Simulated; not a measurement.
Mulliken charges of CH4AlFGe, SMILES `[F][Al]1[CH2][GeH2]1` from PBE/def2-TZVPP (PBE0-D4/def2-TZVP geometry).

```
atom   x (Å)   y (Å)   z (Å)  charge (e)
  F1  -1.360   1.040   2.597      -0.265
 Al2  -0.709   0.447   1.209       0.432
  C3   0.872   0.436   0.128      -0.398
 Ge4  -0.558  -0.746  -0.811       0.031
  H5   1.172   1.306  -0.461       0.109
  H6   1.763  -0.118   0.427       0.109
  H7  -0.965  -0.207  -2.194      -0.009
  H8  -0.124  -2.215  -0.951      -0.009
```

Question: By hand: the dipole of these point charges (1 e Å = 4.8032 D).

Answer: Σ q r = (0.019, -0.128, -0.217) e Å, of length 0.253 e Å = 1.22 D.

Question: How does the dipole of the full density compare? (Best estimate.)

Answer: The calculation gave: (0.145, -0.013, -0.116) e Å, 0.89 D; the point charges give 1.37 times that, at 51° from its direction.

Point charges leave out the atoms' own dipoles, such as those of lone pairs, and Mulliken's split depends on the basis, so the two needn't agree.

Wall-clock times of runs on this molecule (8 atoms): PBE0-D4/def2-TZVPP single point, 2.4 s; PBE0-D4/def2-TZVP relaxation, 18 s; PBE0-D4/def2-TZVP vibrational analysis, 87 s. They ran on 2 threads of Intel Xeon Platinum 8581C. The hosts were shared, and the program was a development build.
